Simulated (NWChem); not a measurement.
```
               SMILES   formula  geometry optimised at
-  ------------------  --------  ---------------------
A  [OH][Ga]([OH])[Br]  GaH2O2Br          PBE0/def2-SVP
B  [OH][Sb]([OH])[Br]  SbH2O2Br          PBE0/def2-SVP
C         [NH2][HfH3]     HfNH5          PBE0/def2-SVP
D             OB(O)Br   BH2O2Br          PBE0/def2-SVP
```

**Question.** Rank by lowest singlet excitation energy, lowest first, as NWChem gives it at B3LYP/def2-SVPD, TDA; def2 core potentials past Kr. Flexible species stand in one conformer each, which need not be the lowest.

**Answer.** C (4.36 eV), B (5.12 eV), A (5.63 eV), D (6.81 eV)
